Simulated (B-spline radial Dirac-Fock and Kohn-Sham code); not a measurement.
**X-ray form factors of astatine in several charge states**

Calculated with a radial finite-basis atomic code, using configuration-average Dirac-Fock orbitals.

Configurations: At⁵²⁺ [Ar] 3d10 4s2 4p3; At⁵³⁺ [Ar] 3d10 4s2 4p2; At⁵⁴⁺ [Ar] 3d10 4s2 4p1; At⁵⁷⁺ [Ar] 3d10; At⁶¹⁺ [Ar] 3d6. The first column is f₀ of At⁵²⁺, the others are differences from it.

```tsv
s (Å⁻¹)	At⁵²⁺	Δ At⁵³⁺	Δ At⁵⁴⁺	Δ At⁵⁷⁺	Δ At⁶¹⁺
0	33.000	-1.000	-2.000	-5.000	-9.000
0.1	32.915	-0.990	-1.981	-4.954	-8.945
0.2	32.662	-0.962	-1.924	-4.818	-8.783
0.3	32.248	-0.915	-1.832	-4.599	-8.521
0.4	31.686	-0.854	-1.709	-4.305	-8.168
0.5	30.992	-0.779	-1.562	-3.951	-7.738
0.7	29.279	-0.606	-1.218	-3.118	-6.712
0.9	27.277	-0.424	-0.855	-2.229	-5.580
1.1	25.148	-0.258	-0.522	-1.401	-4.472
1.4	22.004	-0.074	-0.153	-0.453	-3.060
```
